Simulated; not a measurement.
C3H6SSi can be A, `CC1[SiH2]C1=S`, or B, `S[SiH2]C1=CC1`.

Computed with an electronic-structure code on PBE0-D4/def2-TZVP structures; ΔE is electronic, products minus reactants. CCSD(T)/CBS is the MP2 limit (def2-TZVPP, def2-QZVPP) plus CCSD(T) − MP2 in def2-TZVPP, frozen cores. DFT in def2-TZVPP. B3LYP here is the variant with VWN-RPA as its local correlation; programs differ in this. One conformer a species, not always the lowest.

Task: Which is lower in electronic energy at CCSD(T)/CBS, and by how much? (An estimate is asked.)

Result: Computed: B, by 53.9 kJ/mol.

Task: Give E(B) − E(A) in kJ/mol with CCSD(T)/def2-TZVPP, PBE0-D4, PBE-D4, ωB97M-V, r2SCAN-D4, B2PLYP, B3LYP-D4. (An estimate is asked.)

Result: The calculation gave: CCSD(T)/def2-TZVPP -51.5, PBE0-D4 -47.6, PBE-D4 -33.6, ωB97M-V -56.6, r2SCAN-D4 -42.1, B2PLYP -49.6, B3LYP-D4 -46.1. None reverses the order clearly.

Largest T1 diagnostic: 0.016.

From PBE to PBE0 (25 % exact exchange), in def2-TZVPP and without D4, E(B) − E(A) moves by −13.6 kJ/mol. The D4 term adds +3.3 kJ/mol with B3LYP and +1.5 kJ/mol with PBE0; it sums over pairs of atoms, weighted by their polarisabilities, and B3LYP, whose exchange is more repulsive, gets the larger term.

Wall-clock times of runs on species here (11 atoms): PBE-D4/def2-TZVPP single point (2 runs), 1 to 3.8 s each; PBE0-D4/def2-TZVP vibrational analysis, 2.5 min. They ran on 4 threads of AMD EPYC 9R45 or Arm Neoverse V1 (where recorded). Some hosts were shared, so the times are rough. The program was a development build.
